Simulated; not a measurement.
# Molecular dynamics of CH4BFO2SSi

The input (input.yaml):

```yaml
crystal:
  periodic: [false, false, false]
  atoms:
    - { symbol: O, position_ang: [-0.744107, -1.786523, -0.550265] }
    - { symbol: Si, position_ang: [0.976685, -1.11515, -0.317265] }
    - { symbol: B, position_ang: [0.570934, 0.575162, 0.849684] }
    - { symbol: C, position_ang: [0.667321, 1.263153, -0.59164] }
    - { symbol: F, position_ang: [0.547869, 2.544786, -0.890475] }
    - { symbol: S, position_ang: [-1.246631, 0.486522, 1.482696] }
    - { symbol: O, position_ang: [0.855984, 0.493129, -1.559061] }
    - { symbol: H, position_ang: [-1.270028, -1.613192, 0.28132] }
    - { symbol: H, position_ang: [0.294647, -2.570459, -0.703149] }
    - { symbol: H, position_ang: [1.320102, 0.971934, 1.705161] }
    - { symbol: H, position_ang: [-1.907275, 0.693638, 0.313693] }
basis:
  gaussian: { orbitals: cc-pVDZ }
hamiltonian:
  xc: b3lyp
md:
  timestep: 0.5
  n_steps: 99
  ensemble: nve
  temperature: 300.0
  initial_velocities: maxwell_boltzmann
  seed: 9094
```

Command:

```bash
$ dft run input.yaml --threads 2 --pin off --max-ram 3072MiB --backend cpu --events-out ev --progress --plain --runs-dir out
```

It starts at the highest image of a converged band. Of that band: The profile has 2 maxima (images 1, 4) with wells between them (image 2): this band takes more than one step, which may be the mechanism or a detour left from its start path. A structure lower than the first end lies on the path between it and the top, so the climb from that side starts below the end, which may itself be a saddle point or a shallow side well. Neighbouring images differ by up to 2.7 eV, so the band resolves the path poorly. A vibrational analysis at the climbing image gives one clearly imaginary mode, 1522i cm⁻¹: a first-order saddle point.

Output, in part (step lines, the closing report, with atoms numbered from 0):

```
md step     0: t =     0.00 fs  T =   300.0 K  F+E_penalty+E_count = -27302.17621939 eV  E_kin = 0.349002 eV  conserved = -27301.82721739 eV  (30 SCF iters)
md step     1: t =     0.50 fs  T =   296.6 K  F+E_penalty+E_count = -27302.17227125 eV  E_kin = 0.345100 eV  conserved = -27301.82717106 eV  (34 SCF iters)
md step     2: t =     1.00 fs  T =   287.2 K  F+E_penalty+E_count = -27302.16113167 eV  E_kin = 0.334099 eV  conserved = -27301.82703286 eV  (34 SCF iters)
md step     3: t =     1.50 fs  T =   273.5 K  F+E_penalty+E_count = -27302.14499087 eV  E_kin = 0.318162 eV  conserved = -27301.82682927 eV  (35 SCF iters)
md step     4: t =     2.00 fs  T =   258.3 K  F+E_penalty+E_count = -27302.12705631 eV  E_kin = 0.300451 eV  conserved = -27301.82660530 eV  (35 SCF iters)
md step     5: t =     2.50 fs  T =   244.5 K  F+E_penalty+E_count = -27302.11084595 eV  E_kin = 0.284433 eV  conserved = -27301.82641328 eV  (35 SCF iters)
md step     6: t =     3.00 fs  T =   234.7 K  F+E_penalty+E_count = -27302.09937853 eV  E_kin = 0.273083 eV  conserved = -27301.82629524 eV  (35 SCF iters)
md step     7: t =     3.50 fs  T =   230.6 K  F+E_penalty+E_count = -27302.09452655 eV  E_kin = 0.268260 eV  conserved = -27301.82626692 eV  (35 SCF iters)
md step     8: t =     4.00 fs  T =   232.5 K  F+E_penalty+E_count = -27302.09676990 eV  E_kin = 0.270457 eV  conserved = -27301.82631315 eV  (35 SCF iters)
md step     9: t =     4.50 fs  T =   239.9 K  F+E_penalty+E_count = -27302.10542759 eV  E_kin = 0.279032 eV  conserved = -27301.82639538 eV  (35 SCF iters)
md step    10: t =     5.00 fs  T =   251.7 K  F+E_penalty+E_count = -27302.11924703 eV  E_kin = 0.292778 eV  conserved = -27301.82646896 eV  (35 SCF iters)
md step    11: t =     5.50 fs  T =   267.0 K  F+E_penalty+E_count = -27302.13709919 eV  E_kin = 0.310601 eV  conserved = -27301.82649815 eV  (35 SCF iters)
md step    12: t =     6.00 fs  T =   285.5 K  F+E_penalty+E_count = -27302.15854663 eV  E_kin = 0.332082 eV  conserved = -27301.82646430 eV  (35 SCF iters)
md step    13: t =     6.50 fs  T =   307.6 K  F+E_penalty+E_count = -27302.18415900 eV  E_kin = 0.357794 eV  conserved = -27301.82636505 eV  (34 SCF iters)
md step    14: t =     7.00 fs  T =   334.7 K  F+E_penalty+E_count = -27302.21557209 eV  E_kin = 0.389361 eV  conserved = -27301.82621060 eV  (34 SCF iters)
md step    15: t =     7.50 fs  T =   369.0 K  F+E_penalty+E_count = -27302.25534397 eV  E_kin = 0.429324 eV  conserved = -27301.82602006 eV  (34 SCF iters)
md step    16: t =     8.00 fs  T =   413.3 K  F+E_penalty+E_count = -27302.30666274 eV  E_kin = 0.480843 eV  conserved = -27301.82581968 eV  (34 SCF iters)
md step    17: t =     8.50 fs  T =   470.5 K  F+E_penalty+E_count = -27302.37293654 eV  E_kin = 0.547294 eV  conserved = -27301.82564206 eV  (31 SCF iters)
md step    18: t =     9.00 fs  T =   543.1 K  F+E_penalty+E_count = -27302.45728798 eV  E_kin = 0.631765 eV  conserved = -27301.82552299 eV  (34 SCF iters)
md step    19: t =     9.50 fs  T =   633.1 K  F+E_penalty+E_count = -27302.56200090 eV  E_kin = 0.736506 eV  conserved = -27301.82549445 eV  (34 SCF iters)
md step    20: t =    10.00 fs  T =   741.3 K  F+E_penalty+E_count = -27302.68801523 eV  E_kin = 0.862435 eV  conserved = -27301.82557979 eV  (34 SCF iters)
md step    21: t =    10.50 fs  T =   867.1 K  F+E_penalty+E_count = -27302.83457390 eV  E_kin = 1.008789 eV  conserved = -27301.82578499 eV  (34 SCF iters)
md step    22: t =    11.00 fs  T =  1008.3 K  F+E_penalty+E_count = -27302.99911836 eV  E_kin = 1.173019 eV  conserved = -27301.82609965 eV  (34 SCF iters)
md step    23: t =    11.50 fs  T =  1161.3 K  F+E_penalty+E_count = -27303.17744024 eV  E_kin = 1.350938 eV  conserved = -27301.82650228 eV  (34 SCF iters)
md step    24: t =    12.00 fs  T =  1321.2 K  F+E_penalty+E_count = -27303.36401707 eV  E_kin = 1.537047 eV  conserved = -27301.82696970 eV  (33 SCF iters)
md step    25: t =    12.50 fs  T =  1482.7 K  F+E_penalty+E_count = -27303.55240991 eV  E_kin = 1.724929 eV  conserved = -27301.82748045 eV  (33 SCF iters)
md step    26: t =    13.00 fs  T =  1639.8 K  F+E_penalty+E_count = -27303.73566556 eV  E_kin = 1.907654 eV  conserved = -27301.82801109 eV  (33 SCF iters)
md step    27: t =    13.50 fs  T =  1786.4 K  F+E_penalty+E_count = -27303.90673654 eV  E_kin = 2.078203 eV  conserved = -27301.82853344 eV  (33 SCF iters)
md step    28: t =    14.00 fs  T =  1916.9 K  F+E_penalty+E_count = -27304.05897047 eV  E_kin = 2.229972 eV  conserved = -27301.82899873 eV  (33 SCF iters)
md step    29: t =    14.50 fs  T =  2026.4 K  F+E_penalty+E_count = -27304.18674120 eV  E_kin = 2.357378 eV  conserved = -27301.82936286 eV  (33 SCF iters)
md step    30: t =    15.00 fs  T =  2111.5 K  F+E_penalty+E_count = -27304.28599268 eV  E_kin = 2.456398 eV  conserved = -27301.82959434 eV  (32 SCF iters)
md step    31: t =    15.50 fs  T =  2170.3 K  F+E_penalty+E_count = -27304.35451418 eV  E_kin = 2.524820 eV  conserved = -27301.82969398 eV  (33 SCF iters)
md step    32: t =    16.00 fs  T =  2202.4 K  F+E_penalty+E_count = -27304.39182593 eV  E_kin = 2.562149 eV  conserved = -27301.82967737 eV  (33 SCF iters)
md step    33: t =    16.50 fs  T =  2208.5 K  F+E_penalty+E_count = -27304.39884507 eV  E_kin = 2.569274 eV  conserved = -27301.82957138 eV  (33 SCF iters)
md step    34: t =    17.00 fs  T =  2190.3 K  F+E_penalty+E_count = -27304.37750194 eV  E_kin = 2.548107 eV  conserved = -27301.82939536 eV  (33 SCF iters)
md step    35: t =    17.50 fs  T =  2150.1 K  F+E_penalty+E_count = -27304.33048085 eV  E_kin = 2.501316 eV  conserved = -27301.82916470 eV  (32 SCF iters)
md step    36: t =    18.00 fs  T =  2090.7 K  F+E_penalty+E_count = -27304.26107428 eV  E_kin = 2.432184 eV  conserved = -27301.82889073 eV  (30 SCF iters)
md step    37: t =    18.50 fs  T =  2015.3 K  F+E_penalty+E_count = -27304.17309774 eV  E_kin = 2.344512 eV  conserved = -27301.82858536 eV  (33 SCF iters)
md step    38: t =    19.00 fs  T =  1927.7 K  F+E_penalty+E_count = -27304.07079313 eV  E_kin = 2.242532 eV  conserved = -27301.82826142 eV  (33 SCF iters)
md step    39: t =    19.50 fs  T =  1831.6 K  F+E_penalty+E_count = -27303.95869303 eV  E_kin = 2.130760 eV  conserved = -27301.82793296 eV  (33 SCF iters)
md step    40: t =    20.00 fs  T =  1731.1 K  F+E_penalty+E_count = -27303.84145097 eV  E_kin = 2.013837 eV  conserved = -27301.82761367 eV  (33 SCF iters)
md step    41: t =    20.50 fs  T =  1630.1 K  F+E_penalty+E_count = -27303.72365031 eV  E_kin = 1.896334 eV  conserved = -27301.82731629 eV  (33 SCF iters)
md step    42: t =    21.00 fs  T =  1532.3 K  F+E_penalty+E_count = -27303.60959898 eV  E_kin = 1.782543 eV  conserved = -27301.82705552 eV  (33 SCF iters)
md step    43: t =    21.50 fs  T =  1440.9 K  F+E_penalty+E_count = -27303.50309399 eV  E_kin = 1.676247 eV  conserved = -27301.82684661 eV  (33 SCF iters)
md step    44: t =    22.00 fs  T =  1358.6 K  F+E_penalty+E_count = -27303.40716873 eV  E_kin = 1.580465 eV  conserved = -27301.82670331 eV  (33 SCF iters)
md step    45: t =    22.50 fs  T =  1287.0 K  F+E_penalty+E_count = -27303.32386554 eV  E_kin = 1.497231 eV  conserved = -27301.82663472 eV  (34 SCF iters)
md step    46: t =    23.00 fs  T =  1227.0 K  F+E_penalty+E_count = -27303.25409502 eV  E_kin = 1.427455 eV  conserved = -27301.82663954 eV  (34 SCF iters)
md step    47: t =    23.50 fs  T =  1178.5 K  F+E_penalty+E_count = -27303.19765634 eV  E_kin = 1.370952 eV  conserved = -27301.82670425 eV  (34 SCF iters)
md step    48: t =    24.00 fs  T =  1140.4 K  F+E_penalty+E_count = -27303.15345305 eV  E_kin = 1.326649 eV  conserved = -27301.82680414 eV  (34 SCF iters)
md step    49: t =    24.50 fs  T =  1111.4 K  F+E_penalty+E_count = -27303.11987937 eV  E_kin = 1.292970 eV  conserved = -27301.82690965 eV  (34 SCF iters)
md step    50: t =    25.00 fs  T =  1090.2 K  F+E_penalty+E_count = -27303.09528873 eV  E_kin = 1.268296 eV  conserved = -27301.82699295 eV  (34 SCF iters)
md step    51: t =    25.50 fs  T =  1075.7 K  F+E_penalty+E_count = -27303.07843497 eV  E_kin = 1.251400 eV  conserved = -27301.82703481 eV  (34 SCF iters)
md step    52: t =    26.00 fs  T =  1067.4 K  F+E_penalty+E_count = -27303.06877132 eV  E_kin = 1.241739 eV  conserved = -27301.82703227 eV  (34 SCF iters)
md step    53: t =    26.50 fs  T =  1065.5 K  F+E_penalty+E_count = -27303.06649843 eV  E_kin = 1.239496 eV  conserved = -27301.82700249 eV  (34 SCF iters)
md step    54: t =    27.00 fs  T =  1070.5 K  F+E_penalty+E_count = -27303.07229136 eV  E_kin = 1.245306 eV  conserved = -27301.82698561 eV  (32 SCF iters)
md step    55: t =    27.50 fs  T =  1082.8 K  F+E_penalty+E_count = -27303.08668561 eV  E_kin = 1.259647 eV  conserved = -27301.82703811 eV  (34 SCF iters)
md step    56: t =    28.00 fs  T =  1102.0 K  F+E_penalty+E_count = -27303.10921801 eV  E_kin = 1.281996 eV  conserved = -27301.82722163 eV  (34 SCF iters)
md step    57: t =    28.50 fs  T =  1126.0 K  F+E_penalty+E_count = -27303.13751922 eV  E_kin = 1.309937 eV  conserved = -27301.82758184 eV  (34 SCF iters)
md step    58: t =    29.00 fs  T =  1150.6 K  F+E_penalty+E_count = -27303.16664961 eV  E_kin = 1.338514 eV  conserved = -27301.82813520 eV  (34 SCF iters)
md step    59: t =    29.50 fs  T =  1169.1 K  F+E_penalty+E_count = -27303.18893253 eV  E_kin = 1.360080 eV  conserved = -27301.82885230 eV  (34 SCF iters)
md step    60: t =    30.00 fs  T =  1173.2 K  F+E_penalty+E_count = -27303.19450113 eV  E_kin = 1.364852 eV  conserved = -27301.82964962 eV  (35 SCF iters)
md step    61: t =    30.50 fs  T =  1153.9 K  F+E_penalty+E_count = -27303.17271989 eV  E_kin = 1.342354 eV  conserved = -27301.83036563 eV  (34 SCF iters)
md step    62: t =    31.00 fs  T =  1103.7 K  F+E_penalty+E_count = -27303.11475462 eV  E_kin = 1.284004 eV  conserved = -27301.83075081 eV  (34 SCF iters)
md step    63: t =    31.50 fs  T =  1020.3 K  F+E_penalty+E_count = -27303.01740877 eV  E_kin = 1.186921 eV  conserved = -27301.83048736 eV  (34 SCF iters)
md step    64: t =    32.00 fs  T =   909.8 K  F+E_penalty+E_count = -27302.88774071 eV  E_kin = 1.058429 eV  conserved = -27301.82931166 eV  (34 SCF iters)
md step    65: t =    32.50 fs  T =   790.2 K  F+E_penalty+E_count = -27302.74657111 eV  E_kin = 0.919324 eV  conserved = -27301.82724729 eV  (34 SCF iters)
md step    66: t =    33.00 fs  T =   689.9 K  F+E_penalty+E_count = -27302.62742179 eV  E_kin = 0.802572 eV  conserved = -27301.82484967 eV  (34 SCF iters)
md step    67: t =    33.50 fs  T =   640.0 K  F+E_penalty+E_count = -27302.56769891 eV  E_kin = 0.744566 eV  conserved = -27301.82313313 eV  (34 SCF iters)
md step    68: t =    34.00 fs  T =   662.4 K  F+E_penalty+E_count = -27302.59362440 eV  E_kin = 0.770629 eV  conserved = -27301.82299541 eV  (34 SCF iters)
md step    69: t =    34.50 fs  T =   758.8 K  F+E_penalty+E_count = -27302.70729353 eV  E_kin = 0.882762 eV  conserved = -27301.82453127 eV  (34 SCF iters)
md step    70: t =    35.00 fs  T =   909.8 K  F+E_penalty+E_count = -27302.88536046 eV  E_kin = 1.058406 eV  conserved = -27301.82695410 eV  (34 SCF iters)
md step    71: t =    35.50 fs  T =  1084.1 K  F+E_penalty+E_count = -27303.09035842 eV  E_kin = 1.261134 eV  conserved = -27301.82922395 eV  (34 SCF iters)
md step    72: t =    36.00 fs  T =  1251.0 K  F+E_penalty+E_count = -27303.28601558 eV  E_kin = 1.455326 eV  conserved = -27301.83068916 eV  (34 SCF iters)
md step    73: t =    36.50 fs  T =  1389.2 K  F+E_penalty+E_count = -27303.44736567 eV  E_kin = 1.616122 eV  conserved = -27301.83124380 eV  (30 SCF iters)
md step    74: t =    37.00 fs  T =  1488.7 K  F+E_penalty+E_count = -27303.56299093 eV  E_kin = 1.731877 eV  conserved = -27301.83111439 eV  (33 SCF iters)
md step    75: t =    37.50 fs  T =  1548.6 K  F+E_penalty+E_count = -27303.63213164 eV  E_kin = 1.801527 eV  conserved = -27301.83060450 eV  (32 SCF iters)
md step    76: t =    38.00 fs  T =  1573.4 K  F+E_penalty+E_count = -27303.66037471 eV  E_kin = 1.830430 eV  conserved = -27301.82994458 eV  (33 SCF iters)
md step    77: t =    38.50 fs  T =  1570.4 K  F+E_penalty+E_count = -27303.65618474 eV  E_kin = 1.826918 eV  conserved = -27301.82926660 eV  (32 SCF iters)
md step    78: t =    39.00 fs  T =  1547.4 K  F+E_penalty+E_count = -27303.62882328 eV  E_kin = 1.800194 eV  conserved = -27301.82862937 eV  (32 SCF iters)
md step    79: t =    39.50 fs  T =  1512.2 K  F+E_penalty+E_count = -27303.58731485 eV  E_kin = 1.759253 eV  conserved = -27301.82806167 eV  (33 SCF iters)
md step    80: t =    40.00 fs  T =  1471.9 K  F+E_penalty+E_count = -27303.53989566 eV  E_kin = 1.712312 eV  conserved = -27301.82758407 eV  (33 SCF iters)
md step    81: t =    40.50 fs  T =  1432.4 K  F+E_penalty+E_count = -27303.49359352 eV  E_kin = 1.666374 eV  conserved = -27301.82721971 eV  (34 SCF iters)
md step    82: t =    41.00 fs  T =  1398.4 K  F+E_penalty+E_count = -27303.45381639 eV  E_kin = 1.626831 eV  conserved = -27301.82698548 eV  (34 SCF iters)
md step    83: t =    41.50 fs  T =  1372.9 K  F+E_penalty+E_count = -27303.42405884 eV  E_kin = 1.597179 eV  conserved = -27301.82687938 eV  (34 SCF iters)
md step    84: t =    42.00 fs  T =  1357.3 K  F+E_penalty+E_count = -27303.40590238 eV  E_kin = 1.579026 eV  conserved = -27301.82687603 eV  (34 SCF iters)
md step    85: t =    42.50 fs  T =  1351.7 K  F+E_penalty+E_count = -27303.39938332 eV  E_kin = 1.572452 eV  conserved = -27301.82693169 eV  (34 SCF iters)
md step    86: t =    43.00 fs  T =  1355.3 K  F+E_penalty+E_count = -27303.40363478 eV  E_kin = 1.576634 eV  conserved = -27301.82700090 eV  (34 SCF iters)
md step    87: t =    43.50 fs  T =  1367.2 K  F+E_penalty+E_count = -27303.41757951 eV  E_kin = 1.590530 eV  conserved = -27301.82704937 eV  (34 SCF iters)
md step    88: t =    44.00 fs  T =  1386.9 K  F+E_penalty+E_count = -27303.44046698 eV  E_kin = 1.613407 eV  conserved = -27301.82706045 eV  (34 SCF iters)
md step    89: t =    44.50 fs  T =  1414.1 K  F+E_penalty+E_count = -27303.47214403 eV  E_kin = 1.645109 eV  conserved = -27301.82703470 eV  (34 SCF iters)
md step    90: t =    45.00 fs  T =  1449.3 K  F+E_penalty+E_count = -27303.51306129 eV  E_kin = 1.686076 eV  conserved = -27301.82698552 eV  (34 SCF iters)
md step    91: t =    45.50 fs  T =  1493.2 K  F+E_penalty+E_count = -27303.56407724 eV  E_kin = 1.737143 eV  conserved = -27301.82693441 eV  (30 SCF iters)
md step    92: t =    46.00 fs  T =  1546.6 K  F+E_penalty+E_count = -27303.62612501 eV  E_kin = 1.799216 eV  conserved = -27301.82690878 eV  (34 SCF iters)
md step    93: t =    46.50 fs  T =  1609.9 K  F+E_penalty+E_count = -27303.69978004 eV  E_kin = 1.872839 eV  conserved = -27301.82694112 eV  (34 SCF iters)
md step    94: t =    47.00 fs  T =  1682.8 K  F+E_penalty+E_count = -27303.78475346 eV  E_kin = 1.957687 eV  conserved = -27301.82706675 eV  (34 SCF iters)
md step    95: t =    47.50 fs  T =  1763.9 K  F+E_penalty+E_count = -27303.87934779 eV  E_kin = 2.052029 eV  conserved = -27301.82731895 eV  (34 SCF iters)
md step    96: t =    48.00 fs  T =  1850.0 K  F+E_penalty+E_count = -27303.97994985 eV  E_kin = 2.152229 eV  conserved = -27301.82772091 eV  (34 SCF iters)
md step    97: t =    48.50 fs  T =  1936.2 K  F+E_penalty+E_count = -27304.08068306 eV  E_kin = 2.252408 eV  conserved = -27301.82827476 eV  (34 SCF iters)
md step    98: t =    49.00 fs  T =  2015.2 K  F+E_penalty+E_count = -27304.17337216 eV  E_kin = 2.344419 eV  conserved = -27301.82895328 eV  (33 SCF iters)
md step    99: t =    49.50 fs  T =  2078.7 K  F+E_penalty+E_count = -27304.24796816 eV  E_kin = 2.418282 eV  conserved = -27301.82968645 eV  (30 SCF iters)
Total energy: -27304.24821770 eV, -1003.4126145162 hartree
Atom 0 at    -0.534586    -2.014615    -0.846883 Å, force     1.145724     0.422899     0.612986 eV/Å
Atom 1 at     0.863891    -1.114657    -0.262221 Å, force    -1.808841    -3.851949    -3.052517 eV/Å
Atom 2 at     0.515063     0.464460     0.872394 Å, force     0.565408     1.044649    -0.333047 eV/Å
Atom 3 at     0.634046     1.201431    -0.575830 Å, force    -0.072595     0.543516     1.143677 eV/Å
Atom 4 at     0.570925     2.495948    -0.792005 Å, force    -0.043976     0.360873    -0.043980 eV/Å
Atom 5 at    -1.203922     0.704693     1.548354 Å, force    -0.969359     0.020546    -0.119218 eV/Å
Atom 6 at     0.705974     0.479139    -1.570065 Å, force     0.539162    -0.944590    -0.476284 eV/Å
Atom 7 at    -1.381835    -2.147118    -0.393845 Å, force     0.237715     0.559460     0.229107 eV/Å
Atom 8 at     1.786498    -2.224732    -1.070321 Å, force    -0.260018     1.793868     1.136557 eV/Å
Atom 9 at     1.338777     0.747472     1.672045 Å, force     0.378367     0.235323     0.395536 eV/Å
Atom 10 at    -1.905141     0.838967     0.361935 Å, force     0.288413    -0.184596     0.507183 eV/Å
Dipole moment:     0.093892    -0.159133    -0.009518 e Å
```

The run went to its last step. The conserved energy stayed within 0.38 meV per atom of its start (net change -0.22 meV per atom), so the integration is sound. The system heated up, since it started high on the potential surface and ran downhill. A run of 0.05 ps of so small a system gives no equilibrium averages. The orbitals stay closed-shell, which can raise the energy where a bond breaks towards radicals; this wasn't checked here.

The step under study would form O1–H9 and break Si2–H9. These pairs go: O1–H9 1.31 → 2.34 Å, Si2–H9 1.65 → 1.65 Å. In the last frame they stand as before the step (other bonds may differ from the relaxed reactants and products). These pairs come and go: their bonding changes 4 times, last at 48 of 50 fs, so the outcome isn't settled. It ends as one piece, CH4BFO2SSi. Pairs count as bonded within 1.25 times the sum of covalent radii (0.12 Å more for H–H).

Last frame:

```xyz
11
Properties=species:S:1:pos:R:3
O -0.535 -2.015 -0.847
Si 0.864 -1.115 -0.262
B 0.515 0.465 0.872
C 0.634 1.201 -0.576
F 0.571 2.496 -0.792
S -1.204 0.705 1.548
O 0.706 0.479 -1.570
H -1.382 -2.147 -0.394
H 1.786 -2.225 -1.070
H 1.339 0.748 1.672
H -1.905 0.839 0.362
```

Time of the run: 5.9 min on 2 threads of Intel(R) Xeon(R) Platinum 8488C (Sapphire Rapids), on a shared host, peak memory 0.35 GiB.
